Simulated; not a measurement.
Neutral actinium inside a hard spherical wall (all orbitals vanish at R), configuration held at [Rn] 6d1 7s2 and not refilled when levels cross. Calculated with a radial shooting solver on a logarithmic mesh with Libxc functionals: scalar-relativistic Kohn-Sham, PBEsol, spin-polarised, spherical densities, finite nucleus; open shells are filled with parallel spins first (spin-orbit coupling, left out, can overturn this in heavy ions); Fermi nuclear charge, rms radius 5.6697 fm. Eigenvalues in eV for spin up, with the zero of energy where the potential of the charges vanishes at infinity; a dash marks a level that is unbound or too diffuse for the functional's potential to be trusted. A positive occupied level is held by the wall or, in an anion where self-interaction has pushed it up, behind a barrier. The pressure on the wall is -dE/dV.

R (bohr)  E (hartree)  kinetic (hartree)    e(6s)    e(6p)   e(7s)   e(6d)  e(7p, empty)  e(7d, empty)  pressure (GPa)
free      -25685.0599          29779.994  -40.629  -20.260  -4.143  -2.467        -1.259             -               0
20        -25685.0599          29779.994  -40.629  -20.260  -4.143  -2.467        -1.259         0.627        < 0.0001
15        -25685.0599          29779.995  -40.625  -20.256  -4.140  -2.463        -1.241         1.100        0.000289
12        -25685.0593          29780.000  -40.583  -20.215  -4.110  -2.428        -1.138         1.930         0.00860
8         -25685.0346          29780.168  -39.753  -19.425  -3.402  -1.724         0.315         6.367           0.874
6         -25684.8899          29780.870  -37.635  -17.471  -0.747   0.356         4.910        15.532            10.8
5         -25684.5889          29782.176  -35.194  -15.256   3.664   3.243        11.877        26.990            47.3
4         -25683.5483          29786.552  -29.966  -10.231  16.253  10.577        29.795        52.601             282
3.5       -25682.0989          29792.355  -24.858   -4.751  31.186  18.810        49.325        78.189             801
3         -25678.8002          29804.704  -15.926    5.843  60.439  34.685        85.420        122.92            2570
2         -25646.2775          29913.605   50.411   90.551  266.26  150.40        320.69        390.02           48700

Timing: 11 timed runs behind this needed 0.28 to 0.32 s of wall time each (median 0.3 s), on one thread (processor not recorded).
